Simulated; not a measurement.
Basis-set extrapolation for C3H11BSi, SMILES `BC[SiH2]CC` (PBE0-D4/def2-TZVP geometry, frozen core). Multiplicity 1, RHF reference.

```
                      def2-TZVPP   def2-QZVPP
                 HF  -433.685957  -433.702050
    MP2 correlation    -0.763895    -0.812301
CCSD(T) correlation    -0.863823      not run
```

Energies in hartree. Use E(X) = E(∞) + A·exp(−7.88·√X) for Hartree–Fock and E(X) = E(∞) + B·X^(−2.97) for correlation, with X = 3 and 4, and add CCSD(T) minus MP2 of the smaller set to the MP2 limit.

**Question.** What is the CCSD(T) energy at the basis-set limit?

**Answer.** HF limit: -433.702050 + (-0.016093) × 0.13774 = -433.70427. MP2 limit: -0.812301 + (-0.048406) × 0.74074 = -0.84816. Higher-order term: -0.863823 − (-0.763895) = -0.09993. Total: -434.65236 hartree, 64.4 kcal/mol below CCSD(T)/def2-TZVPP.

Wall-clock times of runs on this molecule (16 atoms): PBE0-D4/def2-TZVPP single point, 4.9 s; CCSD(T)/def2-TZVPP single point, 21 min. They ran on 4 threads of Arm Neoverse V1. The hosts were shared, so the times are rough. The program was a development build.
